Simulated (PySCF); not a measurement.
Species: C2H10BN.
Numbering: `[CH3:1][CH2:2][BH2-:3][NH3+:4]` (hydrogens: H5, H6, H7 on C1; H8, H9 on C2; H10, H11 on B3; H12, H13, H14 on N4)

Cartesian coordinates in Å at the PBE0-D3(BJ)/def2-SVP level; atoms count from 1:
```xyz
14
C2H10BN angstrom
C     -1.6342    0.1996   -0.1286
C     -0.6951   -0.6570    0.7175
B      0.7271    0.0192    1.0716
N      1.5170    0.2890   -0.3438
H     -1.8083    1.1810    0.3430
H     -2.6202   -0.2660   -0.2930
H     -1.2293    0.4023   -1.1391
H     -0.5600   -1.6445    0.2316
H     -1.1887   -0.8881    1.6775
H      1.4870   -0.7064    1.7088
H      0.6291    1.1391    1.5733
H      1.6892   -0.5858   -0.8417
H      0.9665    0.8911   -0.9583
H      2.4159    0.7418   -0.1813
```

Method: PySCF 2.14.0, density-fitted response routines, TDDFT PBE0/def2-SVPD, vertical, gas phase, core orbitals frozen in the response.

Frontier orbitals with the atoms that hold most of them (Löwdin shares over 4%, at most four atoms; ? is withheld):

```csv
orbital,ε (eV),atoms
LUMO+2,1.47,"H12 19%, H8 14%, H13 11%, B3 11%"
LUMO+1,1.29,"C1 20%, H14 14%, H7 14%, H13 10%"
LUMO,-0.20,?
HOMO,-7.38,"B3 30%, C2 29%, H11 16%, H8 6%"
HOMO-1,-7.42,?
HOMO-2,-8.67,"C2 28%, H9 17%, C1 15%, H7 8%"
HOMO-3,-9.39,"C1 26%, C2 19%, H5 14%, B3 12%"
```

Q: Give the leading atoms of the LUMO.

A: B3 (bonded to C, N and 2 H) 19%; H12 (bonded to N) 16%; N4 (bonded to B and 3 H) 16%; H14 (bonded to N) 16%. By element: hydrogen 32% or more, boron 19%, nitrogen 16%.

Q: Which atoms hold the HOMO-1, and with what shares?

A: B3 (bonded to C, N and 2 H) 35%; H10 (bonded to B) 25%; C2 (bonded to B, C and 2 H) 11%; H11 (bonded to B) 10%. By element: hydrogen 35% or more, boron 35%, carbon 11% or more.

Q: The HOMO–LUMO gap is 7.18 eV. Where does the response calculation put the lowest singlet, and from which orbitals?

A: S1 is at 6.07 eV (f = 0.0041), 1.11 eV below the gap, made of HOMO→LUMO (56%), HOMO-1→LUMO (43%). 

Q: One configuration dominates each of S3, S4 and S5. Which, and how do the shares of the two leading atoms of either orbital change from the occupied to the empty one?

A: 
- S3 (7.40 eV, f 0.014), HOMO-2→LUMO (91%): C2 28% → at most 16%, H9 17% → at most 16%, B3 at most 9% → 19%, H12 at most 9% → 16%
- S4 (7.58 eV, f 0.0079), HOMO→LUMO+1 (91%): B3 30% → at most 11%, C2 29% → at most 11%, C1 at most 7% → 20%, H14 at most 7% → 14%
- S5 (7.64 eV, f 0.010), HOMO-1→LUMO+1 (86%): B3 35% → at most 11%, H10 25% → at most 11%, C1 at most 11% → 20%, H14 at most 11% → 14%

On Arm Neoverse V1, one thread, no GPU (shared host), this took 62 s.

One conformer stands for the species.
